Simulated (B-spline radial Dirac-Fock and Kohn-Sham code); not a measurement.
## Characteristic X-ray lines: Ds⁷⁸⁺

System: Ds⁷⁸⁺, [Ar] 3d10 4s2 4p2 (predicted ground configuration).

These are calculated numbers from a radial B-spline solver; the model is multi-electron Dirac-Fock with separately optimised hole states, Breit and Lamb-shift corrections added in first order. A line energy is the difference of two single-hole energies; the list is a selection of electric-dipole transitions between resolved j subshells. No correlation.

| line | energy (eV) | wavelength (Å) |
| --- | --- | --- |
| K-M3 | 175124.5 | 0.070798 |
| K-M2 | 172675.1 | 0.071802 |
| K-L3 | 155726.2 | 0.079617 |
| K-L2 | 146026.4 | 0.084905 |
| L2-N1 | 33963.0 | 0.36506 |
| L1-M3 | 30147.6 | 0.41126 |
| L2-M4 | 29782.2 | 0.41630 |
| L1-M2 | 27698.3 | 0.44762 |
| L2-M1 | 26173.0 | 0.47371 |
| L3-N1 | 24263.2 | 0.51100 |
| L3-M5 | 20515.5 | 0.60434 |
| L3-M4 | 20082.5 | 0.61738 |
| L3-M1 | 16473.2 | 0.75264 |
